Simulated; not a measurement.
Reactions of CH₅BO₃, SMILES `OBOCO`.

Calculated with an electronic-structure code (gas phase, PBE0-D4/def2-TZVP geometries, no zero-point term in ΔE). CBS: MP2 limit from def2 TZ/QZ plus the TZ coupled-cluster correction, frozen cores. This one scheme is used for every species. DFT in def2-TZVPP. B3LYP here is the variant with VWN-RPA as its local correlation; programs differ in this. Elements past krypton have def2 core potentials. For Se, Sn outer-core shells are correlated without core-valence functions, which leaves a few kJ/mol of doubt a bond. Scalar relativity is left out up to krypton. One conformer a species, not always the lowest.

| reaction | ωB97M-V (eV) | MP2/CBS(def2) (eV) | PBE0-D4 (eV) | B3LYP-D4 (eV) | CCSD(T)/CBS(def2) (eV) |
| --- | --- | --- | --- | --- | --- |
| `OBOCO` + `FCCl` → `OBC(F)Cl` + `OCO` | 1.24 | 1.26 | 1.22 | 1.26 | 1.24 |
| `OBOCO` + NH₃ → `NBO` + `OCO` | 0.13 | 0.13 | 0.09 | 0.13 | 0.14 |
| `OBOCO` + `[SiH3]S` → `OBS[SiH3]` + `OCO` | 0.65 | 0.58 | 0.55 | 0.64 | 0.61 |
| `OBOCO` + `CNC` → `CN(C)CO` + `OBO` | -0.30 | -0.39 | -0.30 | -0.26 | -0.33 |
| `OBOCO` + `C[SeH]` → `C[Se]CO` + `OBO` | -0.26 | -0.40 | -0.30 | -0.28 | -0.32 |
| `OBOCO` + CH₃OH → `COBO` + `OCO` | -0.13 | -0.13 | -0.14 | -0.14 | -0.13 |
| `OBOCO` + `[OH][SnH3]` → `OB[O][SnH3]` + `OCO` | -0.26 | -0.27 | -0.25 | -0.25 | -0.28 |
| `OBOCO` + H₂ → `BO` + `OCO` | 1.16 | 1.19 | 1.13 | 1.16 | 1.14 |
| `OBOCO` + CH₄ → `CCOBO` + H₂O | -0.16 | -0.28 | -0.17 | -0.14 | -0.24 |

Largest T1 diagnostic: 0.014, for `OB[O][SnH3]`.

Wall times of runs on species here (2 to 14 atoms): PBE0-D4/def2-TZVPP single point (22 runs), 0.05 to 4.9 s each; B97M-V/def2-TZVPP single point (16 runs), 0.15 to 12 s each; PBE0-D4/def2-TZVP relaxation (21 runs), 0.15 to 39 s each; PBE0-D4/def2-TZVP vibrational analysis (16 runs), 0.15 s to 3.4 min each. They ran on 2 to 4 threads of various AMD EPYC, Arm Neoverse and Intel Xeon processors (where recorded). Some hosts were shared, and the program was a development build.
